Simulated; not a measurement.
Reactions of `[OH][GeH]([F])[GeH3]`.

Gas-phase electronic energies from the program, PBE0-D4/def2-TZVP geometries. CCSD(T)/CBS is the MP2 limit (def2-TZVPP, def2-QZVPP) plus CCSD(T) − MP2 in def2-TZVPP, frozen cores. This one scheme is used for every species. DFT in def2-TZVPP. B3LYP here is the variant with VWN-RPA as its local correlation; programs differ in this. For Ga, Ge, Se outer-core shells are correlated without core-valence functions, which leaves a few kJ/mol of doubt a bond. Scalar relativity is left out up to krypton. One conformer a species, not always the lowest. Close contacts that the SMILES don't draw, and that count in the energies: Cl···B 2.15 Å in `BC(F)Cl`.

```tsv
reaction	CCSD(T)/CBS(def2) (kJ/mol)
`[OH][GeH]([F])[GeH3]` + `C[SiH2][SiH](F)Cl` → `[F][GeH]([F])[GeH3]` + `C[SiH2][SiH](O)Cl`	11
`[OH][GeH]([F])[GeH3]` + `B[CH](Cl)[GeH3]` → `[OH][GeH]([GeH3])[GeH3]` + `BC(F)Cl`	121
`[OH][GeH]([F])[GeH3]` + `CCN` → `N[CH2][GeH3]` + `[CH3][GeH]([OH])[F]`	?
`[OH][GeH]([F])[GeH3]` + H₂ → `[F][GeH2][GeH3]` + H₂O	22
`[OH][GeH]([F])[GeH3]` + `CB(F)[SiH2]O` → `[OH][GeH]([OH])[GeH3]` + `CB(F)[SiH2]F`	-11
`[OH][GeH]([F])[GeH3]` + `O[SiH](O)O` → `O[SiH](O)[O][GeH3]` + `[OH][GeH2][F]`	-7
`[OH][GeH]([F])[GeH3]` + `FC(S)S` → `[OH][GeH]([F])[F]` + `S[CH](S)[GeH3]`	?
`[OH][GeH]([F])[GeH3]` + `[OH][GaH][SH]` → `[OH][GeH]([F])[SH]` + `[OH][GaH][GeH3]`	30
`[OH][GeH]([F])[GeH3]` + `[CH3][AlH][SH]` → `[CH3][AlH][S][GeH3]` + `[OH][GeH2][F]`	-21
`[OH][GeH]([F])[GeH3]` + `[GeH3][SeH]` → `[GeH3][Se][GeH3]` + `[OH][GeH2][F]`	?
```

**Question.** Fill in the missing values. (Best estimate.)

**Answer.** Computed: `[OH][GeH]([F])[GeH3]` + `CCN` → `N[CH2][GeH3]` + `[CH3][GeH]([OH])[F]`: +7.7 kJ/mol; `[OH][GeH]([F])[GeH3]` + `FC(S)S` → `[OH][GeH]([F])[F]` + `S[CH](S)[GeH3]`: -123.6 kJ/mol; `[OH][GeH]([F])[GeH3]` + `[GeH3][SeH]` → `[GeH3][Se][GeH3]` + `[OH][GeH2][F]`: -35.2 kJ/mol.

Largest T1 diagnostic: 0.014, for `[OH][GaH][GeH3]`.

Wall times of runs on species here (2 to 12 atoms): CCSD(T)/def2-QZVPP single point (4 runs), 0.15 to 23 s each on 2 threads, plus one NVIDIA H100 GPU for 2 of the runs; PBE0-D4/def2-TZVP vibrational analysis (22 runs), 0.15 s to 3.2 min each on 2 to 4 threads, plus one NVIDIA H100 GPU for one of the runs. They ran on various AMD EPYC, Arm Neoverse and Intel Xeon processors (where recorded). Some hosts and some GPUs were shared, and the program was a development build.
